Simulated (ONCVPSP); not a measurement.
PBE ONCV dataset for terbium (Tb), scalar-relativistic all-electron reference.

ONCVPSP 4.0.1 was run on this input:

```
# ATOM AND REFERENCE CONFIGURATION
# atsym  z   nc   nv     iexc    psfile
  Tb 65.00   12    1        4      upf
#
#   n    l    f
    1    0    2.00
    2    0    2.00
    2    1    6.00
    3    0    2.00
    3    1    6.00
    3    2   10.00
    4    0    2.00
    4    1    6.00
    4    2   10.00
    4    3    8.00
    5    0    2.00
    5    1    6.00
    5    2    1.00
#
# PSEUDOPOTENTIAL AND OPTIMIZATION
# lmax
    2
#
#   l,   rc,      ep,       ncon, nbas, qcut
    0    2.80    0.45    4    8    2.60
    1    2.40    0.07    3    7    3.90
    2    3.15    0.00    4    9    4.60
#
# LOCAL POTENTIAL
# lloc, lpopt,  rc(5),   dvloc0
    4    5    2.00    4.00
#
# VANDERBILT-KLEINMAN-BYLANDER PROJECTORs
# l, nproj, debl
    0    2    2.50
    1    2    2.90
    2    2    2.10
#
# MODEL CORE CHARGE
# icmod, fcfact, rcfact
    3    4.50    1.15
#
# LOG DERIVATIVE ANALYSIS
# epsh1, epsh2, depsh
   -2.00    5.00    0.02
#
# OUTPUT GRID
# rlmax, drl
    6.00    0.01
#
# TEST CONFIGURATIONS
# ncnf
    4
# nvcnf
#   n    l    f
    2
    5    2    1.00
    6    0    2.00
#
    2
    5    2    1.00
    6    0    1.00
#
    2
    5    2    1.00
    6    0    1.50
#
    2
    5    2    0.00
    6    0    2.00
#
```

Command:

```bash
oncvpsp.x < Tb.dat > Tb.out
```

Output (shortened: citation, most of the input echo, consistency checks and plot data are left out):

```
[... start of the log left out ...]
    4    2   10.00    -6.1668704E+00
    4    3    8.00    -8.4088100E-01
    5    0    2.00    -2.3959533E+00
    5    1    6.00    -1.5345111E+00
    5    2    1.00    -5.5789529E-01

Reference configufation results
  iterations    28
  all-electron total energy (Ha)   -1.17080916D+04

Begin loop to  construct optimized pseudo wave functions
and semi-local pseudopoentials for all angular momenta

WARNING wellstate: moderately localized bound state found for n= 6 l=  0
WARNING scattering state with energy  0.05000000
WARNING will be used for the first projector

   Wellstate for l =  0  n =  7
     eigenvalue =   0.0500
     asymptotic potential =   0.5500
     half-point radius =  5.3256

   Wellstate for l =  0  n =  9
     eigenvalue =   2.5500
     asymptotic potential =   3.0500
     half-point radius =  4.8148

Calculating optimized projector #   1

 for l=   0

    Fraction of norm inside rc  0.198794
    Optimizing pswf for qcut=   2.60 a_B^-1,  ecut=   3.37 Ha
    Residual kinetic energy error=  1.95D-04 Ha
 ERROR pspot:  first pseudo wave function has node,          program will stop
 ERROR pspot: try changing psp parameters for this l
```

The run stopped because the optimised pseudo-wave of the first projector has a node, so the radial equation cannot be inverted for a potential.

The run took about 0.39 s on one core of a shared server CPU.
